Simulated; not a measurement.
AlAsH4Si, SMILES `[AlH]1[SiH2][AsH]1`. The species carries charge 0 and has multiplicity 1.

```xyz
7

Al   -0.803    0.140    1.069
Si    0.388    0.655   -0.878
As    1.146   -1.171    0.553
H    -2.037    0.143    2.051
H     0.139    0.338   -2.310
H     1.422    1.717   -0.759
H    -0.256   -1.822    0.274
```

(1) List the harmonic frequencies (cm⁻¹, unscaled) at PBE0-D4/def2-TZVP. (An estimate is asked.)

(2) Is this a minimum?

(3) Give the ideal-gas thermochemistry at 298.15 K and 1 bar (rigid rotor, harmonic oscillator; point group C1, symmetry number 1).

(4) And at 400, 500, 600, 800 and 1000 K?

## Answers

(1) The calculation gave: 274, 297, 321, 377, 403, 448, 478, 500, 619, 707, 922, 1949, 1978, 2205, 2227.

(2) Yes, all 15 modes are real.

(3) Zero-point energy 82.0 kJ/mol; H(298) − E = 99.6 kJ/mol; entropy 320.2 J/(mol·K), of which translation 169.9, rotation 111.2, vibration 39.1; G(298) − E = 4.2 kJ/mol.

(4) 
```json
{"T (K)": "400", "H − E (kJ/mol)": "109.8", "S (J/mol/K)": "349.4", "G − E (kJ/mol)": "-30.0"}
{"T (K)": "500", "H − E (kJ/mol)": "120.7", "S (J/mol/K)": "373.7", "G − E (kJ/mol)": "-66.2"}
{"T (K)": "600", "H − E (kJ/mol)": "132.4", "S (J/mol/K)": "395.0", "G − E (kJ/mol)": "-104.6"}
{"T (K)": "800", "H − E (kJ/mol)": "157.4", "S (J/mol/K)": "430.9", "G − E (kJ/mol)": "-187.3"}
{"T (K)": "1000", "H − E (kJ/mol)": "184.2", "S (J/mol/K)": "460.8", "G − E (kJ/mol)": "-276.6"}
```

Wall-clock times of runs on this molecule (7 atoms): PBE0-D4/def2-TZVP relaxation, 17 s; PBE0-D4/def2-TZVP vibrational analysis, 77 s. They ran on 2 threads of Intel Xeon Platinum 8488C. The hosts were shared, and the program was a development build.
